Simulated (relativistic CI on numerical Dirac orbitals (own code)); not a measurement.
Computed by Dirac-Coulomb-Breit CI, KLI orbitals optimised for each configuration, a model potential for QED, unscaled Slater integrals (own radial code, finite nucleus).

Configurations in the expansion (outside the closed core [Ne]): 3s²3p⁶3d⁹, 3s²3p⁵3d¹⁰, 3s3p⁶3d¹⁰, 3s²3p⁶3d⁸4s, 3s²3p⁶3d⁸4p, 3s²3p⁴3d¹⁰4s, 3s²3p⁶3d⁸4d, 3s²3p⁵3d⁹4s, 3s²3p⁴3d¹⁰4p, 3s²3p⁶3d⁸4f, 3s²3p⁴3d¹⁰4d, 3s²3p⁵3d⁹4p, 3s3p⁵3d¹⁰4s, 3s²3p⁶3d⁷4s², 3s3p⁵3d¹⁰4p, 3s²3p⁵3d⁹4d, 3s²3p⁶3d⁷4s4p, 3s3p⁶3d⁹4s, 3s²3p⁵3d⁹4f, 3s3p⁵3d¹⁰4d, 3s²3p⁶3d⁸5s, 3s²3p⁶3d⁷4s4d, 3s²3p⁶3d⁷4p², 3p⁶3d¹⁰4s, 3s²3p⁶3d⁸5p, 3s²3p⁵3d⁸4s², 3s3p⁶3d⁹4p, 3s²3p⁶3d⁷4p4d, 3s²3p⁶3d⁸5d, 3p⁶3d¹⁰4p, 3s²3p⁶3d⁸5f, 3s²3p⁵3d⁸4s4p, 3s²3p⁶3d⁸5g, 3s²3p⁶3d⁷4d², 3s3p⁶3d⁹4d, 3p⁶3d¹⁰4d. Levels of other configurations are missing.

At this charge energies of transitions that change n are usually good to better than 1 %, and those within a shell (Δn = 0) to a few per cent.

Outline of the computed level scheme of Th LXIV. Lowest level of each configuration: 3s²3p⁶3d⁹ ²D5/2 at 0.00 eV; 3s²3p⁵3d¹⁰ ²P°3/2 at 673.14 eV; 3s3p⁶3d¹⁰ ²S1/2 at 1834.79 eV; 3s²3p⁶3d⁸4s ⁴F9/2 at 2614.94 eV; 3s²3p⁶3d⁸4p ⁴D°7/2 at 2751.85 eV.

Some strong electric-dipole decays among the lowest 45 levels: 3s²3p⁶3d⁸4p ²D°3/2 → 3s²3p⁶3d⁹ ²D3/2 (3.5e+13 s⁻¹); 3s²3p⁶3d⁸4p ²P°3/2 → 3s²3p⁶3d⁹ ²D5/2 (2.8e+13 s⁻¹); 3s²3p⁵3d¹⁰ ²P°1/2 → 3s²3p⁶3d⁹ ²D3/2 (2.6e+13 s⁻¹); 3s3p⁶3d¹⁰ ²S1/2 → 3s²3p⁵3d¹⁰ ²P°3/2 (2.4e+13 s⁻¹); 3s²3p⁶3d⁸4p ²D°5/2 → 3s²3p⁶3d⁹ ²D5/2 (2.3e+13 s⁻¹); 3s²3p⁶3d⁸4p ²F°7/2 → 3s²3p⁶3d⁹ ²D5/2 (2.2e+13 s⁻¹); 3s²3p⁶3d⁸4p ²D°5/2 → 3s²3p⁶3d⁹ ²D5/2 (2.0e+13 s⁻¹); 3s²3p⁶3d⁸4p ⁴D°3/2 → 3s²3p⁶3d⁹ ²D5/2 (1.9e+13 s⁻¹).

LS names give the leading component of a level, which can be under half, so a name can repeat, a term be missing and a line seem to break the LS rules.

Timing: the calculation behind this took 3.9 s of wall time on one thread (processor not recorded).
